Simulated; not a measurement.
`C[SiH2][SiH](F)F` → `[CH2]` (triplet) + `F[SiH](F)[SiH3]` at 298.15 K and 1 bar (formal loss of a carbene).

Program: an electronic-structure code. Geometries: PBE0-D4/def2-TZVP. ΔE: electronic, gas phase. CCSD(T)/CBS adds triple-zeta CCSD(T) − MP2 to the extrapolated MP2 energy (def2 sets, frozen cores). This one scheme is used for every species. Triplets are unrestricted, without spin–orbit coupling. One conformer a species, not always the lowest.

```
           species  CCSD(T)/CBS energy (Eh)  H − E (kJ/mol)  S (J/(mol·K))
`C[SiH2][SiH](F)F`               -819.54558           204.0          371.8
 `[CH2]` (triplet)                -39.09499            55.4          195.3
 `F[SiH](F)[SiH3]`               -780.26920           122.7          332.3
```

H − E and S are ideal-gas, rigid-rotor, harmonic terms from PBE0-D4/def2-TZVP, for one conformer and one mirror image of each species, with the whole ground term of open shells counted as degenerate. 1 Eh = 2625.50 kJ/mol, R = 8.31446 J/(mol·K).

Problem. By hand: ΔE, ΔH, ΔS and ΔG.

Solution. ΔE = (-39.09499) + (-780.26920) − (-819.54558) = 0.18139 Eh = 476.2 kJ/mol. Δ(H − E) = 55.4 + 122.7 − 204.0 = -25.9, so ΔH = 450.3 kJ/mol. ΔS = 195.3 + 332.3 − 371.8 = 155.8 J/(mol·K). ΔG = 450.3 − 298.15 × (155.8)/1000 = 403.8 kJ/mol.

Problem. By hand: the equilibrium constant, and the temperature at which ΔG would vanish if ΔH and ΔS stayed fixed.

Solution. log₁₀ K = −ΔG/(RT ln 10) = -70.7. ΔG = 0 at ΔH/ΔS = 2890 K, far beyond where these terms or the molecules hold.

The number of gas molecules changes by +1, which sets the sign of ΔS. A doubt of 5 kJ/mol in ΔE shifts log₁₀ K by 0.9 here. Other conformers and mirror images would add mixing entropy, several J/(mol·K) or more a flexible species. Modes under 60 cm⁻¹, often nearly free rotors, make the harmonic entropy too high. A triplet takes part, so the spin changes. These are equilibria of isolated gas molecules and say nothing of rates. Largest T1 diagnostic: 0.013 (customary marks: 0.02 for closed shells, 0.045 for open ones).

Wall-clock times of runs on species here (3 to 11 atoms): PBE0-D4/def2-TZVP relaxation (3 runs), 2.4 to 22 s each; PBE0-D4/def2-TZVP vibrational analysis (3 runs), 1.9 s to 1.9 min each. They ran on 2 to 4 threads of AMD EPYC 7R13 or AMD EPYC 9R45 (where recorded). Some hosts were shared with other jobs. The program was a development build.
